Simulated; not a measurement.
`C[O][ZnH]` + `C[SiH2]O` → `C[SiH2][O][ZnH]` + CH₃OH at 500 K and 1 bar (ligand exchange at a Zn–O bond).

Isolated molecules relaxed with PBE0-D4/def2-TZVP; ΔE leaves out vibrations. CCSD(T)/CBS is the MP2 limit (def2-TZVPP, def2-QZVPP) plus CCSD(T) − MP2 in def2-TZVPP, frozen cores. This one scheme is used for every species. Scalar relativity is left out up to krypton. Each species was taken in one conformer, which may not be the lowest.

```tsv
species	CCSD(T)/CBS energy (Eh)	H − E (kJ/mol)	S (J/(mol·K))
`C[O][ZnH]`	-1893.99751	155.9	340.3
`C[SiH2]O`	-405.96945	214.0	347.9
`C[SiH2][O][ZnH]`	-2184.36423	215.3	425.3
CH₃OH	-115.61712	157.0	265.4
```

H − E and S are ideal-gas, rigid-rotor, harmonic terms from PBE0-D4/def2-TZVP, for one conformer and one mirror image of each species. 1 Eh = 2625.50 kJ/mol, R = 8.31446 J/(mol·K).

Q: By hand: ΔE, ΔH, ΔS and ΔG.

A: ΔE = (-2184.36423) + (-115.61712) − (-1893.99751) − (-405.96945) = -0.01439 Eh = -37.8 kJ/mol. Δ(H − E) = 215.3 + 157.0 − 155.9 − 214.0 = 2.4, so ΔH = -35.4 kJ/mol. ΔS = 425.3 + 265.4 − 340.3 − 347.9 = 2.5 J/(mol·K). ΔG = -35.4 − 500 × (2.5)/1000 = -36.6 kJ/mol.

Q: By hand: the equilibrium constant, and the temperature at which ΔG would vanish if ΔH and ΔS stayed fixed.

A: log₁₀ K = −ΔG/(RT ln 10) = 3.8. ΔH and −TΔS have one sign here, so there is no such temperature. One of them is within its doubt of zero, so this could turn.

The number of gas molecules stays the same, so ΔS is small and ΔH decides. A doubt of 5 kJ/mol in ΔE shifts log₁₀ K by 0.5 here. Other conformers and mirror images would add mixing entropy, several J/(mol·K) or more a flexible species. Modes under 60 cm⁻¹, often nearly free rotors, make the harmonic entropy too high. These are equilibria of isolated gas molecules and say nothing of rates. Largest T1 diagnostic: 0.017 (customary marks: 0.02 for closed shells, 0.045 for open ones).

Wall-clock times of runs on species here (6 to 10 atoms): PBE0-D4/def2-TZVPP single point (4 runs), 1.2 to 4.6 s each on 2 threads; PBE0-D4/def2-TZVP relaxation (4 runs), 6 to 55 s each on 2 threads, plus one NVIDIA H100 GPU for one of the runs; CCSD(T)/def2-QZVPP single point (2 runs), 12 to 87 s each on 2 threads, plus one NVIDIA H100 GPU for one of the runs; PBE0-D4/def2-TZVP vibrational analysis (4 runs), 29 s to 2.3 min each on 2 threads, plus one NVIDIA H100 GPU for one of the runs. The processor was AMD EPYC 7R13 (where recorded). Some hosts and some GPUs were shared, and the program was a development build.
